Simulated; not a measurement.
Correlation energies from several functionals, in hartree. Species: Ga3+ [Ar] 3d10; Kr [Kr]; Hg [Hg]. Method: non-relativistic Kohn-Sham, PBE, spin-polarised, spherical densities, point nucleus; computed with a radial shooting solver on a logarithmic mesh with Libxc functionals. Every spin shell is full or empty, so the densities are truly spherical. Functionals are evaluated on that one density, not self-consistently.

functional,Ga3+,Kr,Hg
PW92,-2.6247,-3.2686,-8.3220
VWN5,-2.6373,-3.2833,-8.3557
PZ,-2.6205,-3.2668,-8.3288
PBE,-1.3861,-1.7639,-4.9026
LYP,-1.3899,-1.7493,-4.3443
P86,-1.5686,-2.0059,-5.5101
PW91,-1.5068,-1.9113,-5.2576
TPSS,-1.3891,-1.7674,-4.9011
SCAN,-1.3840,-1.7592,-4.9442
B95,-1.6707,-2.1117,-6.0735
Tao-Mo,-1.3236,-1.6852,-4.7931

Run times: 3 timed runs behind this took 0.18 to 0.33 s of wall time each, on one thread (processor not recorded).
